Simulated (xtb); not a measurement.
CH₄OSe₂, SMILES CO[Se][SeH]. All values are semi-empirical tight-binding results from xtb (GFN2-xTB unless named), good for trends rather than for accurate numbers. Geometry: GFN2-xTB. This is a generated structure with no PubChem entry under its InChIKey; it may be hypothetical. Other conformers were not sampled.

Computed properties:
* **orbital gap**: 3.63 eV
* **zero-point energy**: 29.7 kcal/mol
* **G − E(el) at 298.15 K (modified RRHO)**: 9.3 kcal/mol
* **static polarisability (D4 model)**: 74.9 bohr³
* **solvation energy, GFN2-xTB/ALPB(water)**: -1.4 kcal/mol
* **solvation energy, GFN2-xTB/ALPB(ch2cl2)**: -5.0 kcal/mol
